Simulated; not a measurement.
The gradient vanishes at this geometry of PbH4 (point group Cs).

```xyz
5

Pb    -0.2549     0.0000     1.1683
H      0.7869     0.0000    -0.5770
H      0.6753     1.0303    -0.3505
H     -1.7449     0.0000     0.1098
H      0.6753    -1.0303    -0.3505
```
Charge 0, spin multiplicity 1.

Q: Is this stationary point a minimum or a saddle point for Hartree-Fock/def2-TZVP with def2 ECPs, restricted? Give the evidence from the Hessian.

A: First-order saddle, 2065i cm⁻¹. Harmonic wavenumbers (cm⁻¹): 2065i, 617, 777, 981, 1330, 1348 (the lowest ones). The lowest imaginary mode moves mainly H2, H3, H5. Stepping along it and relaxing lowers the energy by 32.8 kcal/mol: it ends as a complex of H2Pb + H2 (closest contact Pb1···H2 3.0 Å); an H2 unit (H2–H5 0.74 Å) sits side-on at Pb1, and the point group is then Cs (minimum of the loosely bound pieces). Spin–orbit coupling is left out, which matters for heavy atoms. At the end point: Distances between the pieces and their soft modes are only loosely converged.
